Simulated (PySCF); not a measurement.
Here is a job for PySCF.
```python
from pyscf import gto, scf, dft

mol = gto.Mole()
mol.atom = '''
    C    -2.438927    0.735252   -1.202925
    C    -2.686134   -0.470060   -0.306459
    C    -1.412131   -1.320368   -0.132202
    C    -0.340238   -0.582449    0.561452
    O     0.802442   -0.329715   -0.103528
    C     1.779239    0.410222    0.470700
    C     2.961045    0.546252   -0.449126
    O     1.680083    0.887134    1.578302
    H    -3.349957    1.317697   -1.317846
    H    -2.107438    0.417022   -2.188985
    H    -1.672390    1.376205   -0.773511
    H    -3.025524   -0.134961    0.674990
    H    -3.467780   -1.097402   -0.738766
    H    -1.680835   -2.211652    0.446531
    H    -1.045588   -1.638376   -1.109364
    H    -0.449917   -0.170533    1.551609
    H     2.811662   -0.045803   -1.346432
    H     3.090221    1.593769   -0.714879
    H     3.860217    0.221596    0.069828
'''
mol.basis = 'sto-3g'
mol.charge = 0
mol.spin = 1
mol.verbose = 4
mol.build()

mf = dft.UKS(mol)
mf.xc = 'blyp'
mf.grids.atom_grid = (99, 590)
mf.grids.prune = None
mf.kernel()
```

Question: Estimate the dipole moment that BLYP/STO-3G (PySCF) returns for this input.

Answer: 1.29 D

Question: What <S^2> does BLYP/STO-3G give?

Answer: 0.753

Question: What is the computed Mulliken (on the basis functions themselves) charges in atom order (BLYP/STO-3G)?

Answer: C1 -0.23, C2 -0.13, C3 -0.15, C4 0.01, O5 -0.15, C6 0.22, C7 -0.25, O8 -0.21, H9 0.08, H10 0.07, H11 0.08, H12 0.07, H13 0.07, H14 0.08, H15 0.08, H16 0.08, H17 0.09, H18 0.09, H19 0.10

Question: Estimate the number of basis functions that BLYP/STO-3G returns for this input.

Answer: 51

These values belong to the state on which the SCF converged, which isn't shown to be the lowest.
